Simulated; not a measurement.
Consider the formal exchange of groups at the Si–O bond: `O[Si](Cl)(Br)Br` + `C/C=C(\N)F` → `F[Si](Cl)(Br)Br` + `C/C=C(\N)O`.

Gas-phase electronic energies from the program, PBE0-D4/def2-TZVP geometries. CCSD(T)/CBS is the MP2 limit (def2-TZVPP, def2-QZVPP) plus CCSD(T) − MP2 in def2-TZVPP, frozen cores. Double bonds are as drawn, so ΔE can hold a change between cis and trans. DFT in def2-TZVPP. B3LYP here is the variant with VWN-RPA as its local correlation; programs differ in this. For Br outer-core shells are correlated without core-valence functions, which leaves a few kJ/mol of doubt a bond. Scalar relativity is left out up to krypton. Each species was taken in one conformer, which may not be the lowest.

```json
{"level": "PBE-D4", "ΔE (kcal/mol)": "-9.1", "difference from CCSD(T)/CBS": "1.0"}
{"level": "PBE0-D4", "ΔE (kcal/mol)": "-9.0", "difference from CCSD(T)/CBS": "1.1"}
{"level": "B3LYP-D4", "ΔE (kcal/mol)": "-8.9", "difference from CCSD(T)/CBS": "1.2"}
{"level": "ωB97X-V", "ΔE (kcal/mol)": "-9.0", "difference from CCSD(T)/CBS": "1.1"}
{"level": "ωB97M-V", "ΔE (kcal/mol)": "-9.0", "difference from CCSD(T)/CBS": "1.1"}
{"level": "PBE", "ΔE (kcal/mol)": "-9.2", "difference from CCSD(T)/CBS": "0.9"}
{"level": "r2SCAN", "ΔE (kcal/mol)": "-9.0", "difference from CCSD(T)/CBS": "1.1"}
{"level": "PBE0", "ΔE (kcal/mol)": "-9.1", "difference from CCSD(T)/CBS": "1.0"}
{"level": "B3LYP", "ΔE (kcal/mol)": "-9.1", "difference from CCSD(T)/CBS": "1.0"}
{"level": "HF/def2-TZVPP", "ΔE (kcal/mol)": "-8.6", "difference from CCSD(T)/CBS": "1.5"}
{"level": "SCS-MP2/def2-TZVPP", "ΔE (kcal/mol)": "-9.9", "difference from CCSD(T)/CBS": "0.2"}
{"level": "CCSD/def2-TZVPP", "ΔE (kcal/mol)": "-9.7", "difference from CCSD(T)/CBS": "0.4"}
{"level": "HF/def2-QZVPP", "ΔE (kcal/mol)": "-8.9", "difference from CCSD(T)/CBS": "1.2"}
{"level": "SCS-MP2/def2-QZVPP", "ΔE (kcal/mol)": "-10.1", "difference from CCSD(T)/CBS": "0.0"}
{"level": "HF/CBS(def2)", "ΔE (kcal/mol)": "-8.9", "difference from CCSD(T)/CBS": "1.2"}
{"level": "MP2/CBS(def2)", "ΔE (kcal/mol)": "-10.3", "difference from CCSD(T)/CBS": "-0.2"}
{"level": "CCSD(T)/CBS", "ΔE (kcal/mol)": "-10.1", "difference from CCSD(T)/CBS": "0"}
```

Largest T1 diagnostic among the species: 0.011.

In def2-TZVPP, CCSD(T) changes the Hartree–Fock value by −1.3 kcal/mol (the triples alone add −0.1 kcal/mol) and MP2 changes it by −1.5 kcal/mol.

CCSD(T)/CBS has its own doubt, a few kJ/mol and more with outer-core shells, so smaller differences from it don't rank the levels.

Wall times of runs on species here (5 to 12 atoms): PBE-D4/def2-TZVPP single point (4 runs), 1.6 to 2.3 s each; B3LYP-D4/def2-TZVPP single point (4 runs), 3.5 to 6 s each; B97M-V/def2-TZVPP single point (3 runs), 3.9 to 8 s each; wB97M-V/def2-TZVPP single point (4 runs), 7 to 14 s each; PBE0-D4/def2-TZVP relaxation (4 runs), 19 to 30 s each; PBE0-D4/def2-TZVP vibrational analysis (3 runs), 1.7 to 2.7 min each. They ran on 4 threads of AMD EPYC 7R43 or Arm Neoverse V1 (where recorded). Some hosts were shared, and the program was a development build.
